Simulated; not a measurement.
C+, configuration [He] 2s1.5 2p1 3p0.5 (fractional occupations, a model configuration). Calculated with a radial shooting solver on a logarithmic mesh with Libxc functionals: non-relativistic Kohn-Sham, LDA (Slater exchange, Perdew-Wang correlation), spin-polarised, spherical densities, point nucleus; open shells are filled with parallel spins first.

Radial electron density D(r) = 4 pi r^2 rho(r):

```
   r/bohr * D(r) (the largest magnitude, 6.13, reaches the edge; | marks zero)
  0.01719 |  *
  0.02185 |    *
  0.02778 |       *
  0.03531 |           *
  0.04489 |                *
  0.05707 |                      *
  0.07255 |                              *
  0.09223 |                                       *
   0.1172 |                                                *
    0.149 |                                                     *
   0.1895 |                                                      *
   0.2409 |                                                 *
   0.3062 |                                      *
   0.3893 |                         *
   0.4948 |               *
   0.6291 |            *
   0.7997 |             *
    1.017 |               *
    1.292 |               *
    1.643 |          *
    2.089 |     *
    2.655 | *
    3.375 |*
    4.291 |*
    5.455 |*
    6.934 *
    8.815 *
    11.21 *
```

D(r) has 2 maxima, at r = 0.174, 1.11 bohr, and minima at 0.650 bohr, inside which lie 2.14 electrons.

Cost: the run behind this took 0.13 s of wall time on one thread (processor not recorded).
